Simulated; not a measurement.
Reactions of C4H10 (`CCCC`).

Computed with an electronic-structure code on PBE0-D4/def2-TZVP structures; ΔE is electronic, products minus reactants. CCSD(T)/CBS is the MP2 limit (def2-TZVPP, def2-QZVPP) plus CCSD(T) − MP2 in def2-TZVPP, frozen cores. This one scheme is used for every species. DFT in def2-TZVPP. Open shells (•) are unrestricted, without spin–orbit coupling. def2 core potentials past Kr. For Br, Hf, Nb, Sn, Te outer-core shells are correlated without core-valence functions, which leaves a few kJ/mol of doubt a bond. Scalar relativity is left out up to krypton. One conformer a species, not always the lowest.

```tsv
reaction	r2SCAN-D4 (kcal/mol)	ωB97M-V (kcal/mol)	ωB97X-V (kcal/mol)	B2PLYP (kcal/mol)	CCSD(T)/CBS(def2) (kcal/mol)
`CCCC` + `[CH3][SnH]([OH])[F]` → `CC[O][SnH]([CH3])[F]` + `CC`	9.7	10.3	9.7	9.9	10.7
`CCCC` + `[NH2][Hf]([F])([F])[F]` → `C[NH][Hf]([F])([F])[F]` + `CCC`	9.2	9.7	9.1	8.7	9.7
`CCCC` + H₂Te → `CCC[TeH]` + CH₄	-2.7	-1.9	-1.5	-2.9	-4.0
`CCCC` + `[CH3][Nb](=[NH])([NH2])[F]` → `C[N]=[Nb]([CH3])([NH2])[F]` + `CCC`	2.1	3.5	3.0	1.1	2.8
`CCCC` + `COC=O` → `CCCC(=O)OC` + CH₄	-10.0	-9.6	-9.4	-8.6	-9.1
`CCCC` + `CC(C)(C)C` → `CCCCC(C)(C)C` + CH₄	-0.8	-1.1	-0.8	0.3	-1.2
`CCCC` + `CCCN` → `CCCNC` + `CCC`	6.9	6.8	6.5	6.9	7.4
`CCCC` + `[OH]`• → `C[CH]CC`• + H₂O	-21.0	-18.2	-17.2	-18.9	-19.5
`CCCC` + HBr → `CCBr` + `CC`	1.3	2.0	2.0	0.7	2.0
`CCCC` + `CCCCCO` → `CCCCCCCO` + `CC`	0.8	0.6	0.6	1.0	0.5
```

Largest T1 diagnostic: 0.020, for `[CH3][Nb](=[NH])([NH2])[F]`.

Wall-clock times of runs on species here (2 to 26 atoms): PBE0-D4/def2-TZVPP single point (25 runs), 0.2 to 20 s each on 2 to 6 threads, plus one NVIDIA H100 GPU for 7 of the runs; PBE0-D4/def2-TZVP vibrational analysis (18 runs), 0.8 s to 3.1 min each on 2 to 4 threads, plus one NVIDIA H100 GPU for one of the runs. They ran on various AMD EPYC, Arm Neoverse and Intel Xeon processors (where recorded). Some hosts and some GPUs were shared, and the program was a development build.
